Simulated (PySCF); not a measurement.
Nitrogen placed at different ring positions: biphenyl 2N. Isolated molecules, 0 K electronic values unless said otherwise. One relaxed conformer stands for each flexible species; it need not be the lowest. Strings in code marks are SMILES.

Method: TPSSh-D3(BJ)/def2-TZVP // B3LYP-D3(BJ)/def2-SVP in PySCF. Delta-SCF ions had no search for a lower state. Excitations are Tamm–Dancoff values on a coarser integration grid. The basis has no diffuse functions, so Rydberg states are missing or too high.

```json
[
 {"species": "`c1ccc(-c2ccccc2)cc1` (C–C–C–C torsion 37°)", "vertical ionisation energy (Delta-SCF) (eV)": "___", "S1 excitation (TDA) (eV)": "___", "LUMO (eV)": "-1.34"},
 {"species": "`c1ccc(nc1)-c1ccncc1` (N–C–C–C torsion 1°)", "vertical ionisation energy (Delta-SCF) (eV)": "___", "S1 excitation (TDA) (eV)": "3.96", "LUMO (eV)": "-2.17"},
 {"species": "`c1cnccc1-c1ccncc1` (C–C–C–C torsion 34°)", "vertical ionisation energy (Delta-SCF) (eV)": "–", "S1 excitation (TDA) (eV)": "4.12", "LUMO (eV)": "-2.24"},
 {"species": "`c1cncc(-c2cccnc2)c1` (C–C–C–C torsion 37°)", "vertical ionisation energy (Delta-SCF) (eV)": "___", "S1 excitation (TDA) (eV)": "4.20", "LUMO (eV)": "-1.86"},
 {"species": "`c1ccc(-c2cncnc2)cc1` (C–C–C–C torsion 37°)", "vertical ionisation energy (Delta-SCF) (eV)": "8.40", "S1 excitation (TDA) (eV)": "4.07", "LUMO (eV)": "-1.86"},
 {"species": "`c1(-c2ncccn2)ccccc1` (C–C–C–N torsion 180°)", "vertical ionisation energy (Delta-SCF) (eV)": "8.30", "S1 excitation (TDA) (eV)": "3.88", "LUMO (eV)": "-1.94"}
]
```

Q: Fill in the missing entries.

A: 
- `c1ccc(-c2ccccc2)cc1` (C–C–C–C torsion 37°), vertical ionisation energy (Delta-SCF) (eV): 7.91
- `c1ccc(-c2ccccc2)cc1` (C–C–C–C torsion 37°), S1 excitation (TDA) (eV): 4.81
- `c1ccc(nc1)-c1ccncc1` (N–C–C–C torsion 1°), vertical ionisation energy (Delta-SCF) (eV): 8.58
- `c1cncc(-c2cccnc2)c1` (C–C–C–C torsion 37°), vertical ionisation energy (Delta-SCF) (eV): 8.48
